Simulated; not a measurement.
All-electron atom: Hs3+ in [Rn] 5f14 6d2.75 7s1 7p1.25 (fractional occupations, a model configuration). Calculated with a radial shooting solver on a logarithmic mesh with Libxc functionals: scalar-relativistic Kohn-Sham, PBE, spin-unpolarised, spherical densities, finite nucleus; Fermi nuclear charge, rms radius 5.97 fm (estimated from 0.836 A^(1/3) + 0.57 fm).

Radial electron density D(r) = 4 pi r^2 rho(r):

| r (bohr) | D(r) (e/bohr) |
|---|---|
| 0.0006342 | 33.23 |
| 0.0008733 | 47.24 |
| 0.001193 | 65.07 |
| 0.00163 | 87.08 |
| 0.002245 | 112.9 |
| 0.003067 | 138.2 |
| 0.004189 | 158.4 |
| 0.005769 | 167.1 |
| 0.007882 | 160.4 |
| 0.01077 | 145.8 |
| 0.01483 | 143.7 |
| 0.02026 | 172.5 |
| 0.02768 | 214.4 |
| 0.03811 | 217.3 |
| 0.05207 | 181.9 |
| 0.07113 | 190.9 |
| 0.09796 | 221.3 |
| 0.1338 | 170.4 |
| 0.1828 | 154.1 |
| 0.2518 | 162.7 |
| 0.344 | 88.43 |
| 0.4699 | 66.68 |
| 0.6471 | 58.93 |
| 0.8841 | 33.47 |
| 1.208 | 17.19 |
| 1.663 | 6.720 |
| 2.272 | 2.574 |
| 3.104 | 1.027 |
| 4.275 | 0.2171 |
| 5.84 | 0.01621 |
| 7.979 | 0.0002484 |

D(r) has 5 maxima, at r = 0.00586, 0.0330, 0.0956, 0.225, 0.521 bohr, and minima at 0.0132, 0.0587, 0.163, 0.437 bohr, inside which lie 1.79, 10.59, 30.28, 62.92 electrons.

Run time: the run behind this took 0.22 s (wall time) on one thread (processor not recorded).
